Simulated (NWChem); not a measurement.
```
                SMILES    formula       geometry optimised at
-  -------------------  ---------  --------------------------
A   [F][In]([F])[SiH3]   InSiH3F2               PBE0/def2-SVP
B  [NH2][Al]([Cl])[Br]  AlNH2BrCl  B3LYP/6-31G* (spherical d)
C                 ClBI      BHICl         PBE-D3(BJ)/def2-SVP
D            [Te](OC)N    CH5NOTe               PBE0/def2-SVP
```

Task: Rank by dipole moment, lowest first, as NWChem gives it at M06/def2-SVP; def2 core potentials past Kr. Flexible species stand in one conformer each, which need not be the lowest.

Result: C (0.19 D), D (1.50 D), B (2.45 D), A (4.94 D)
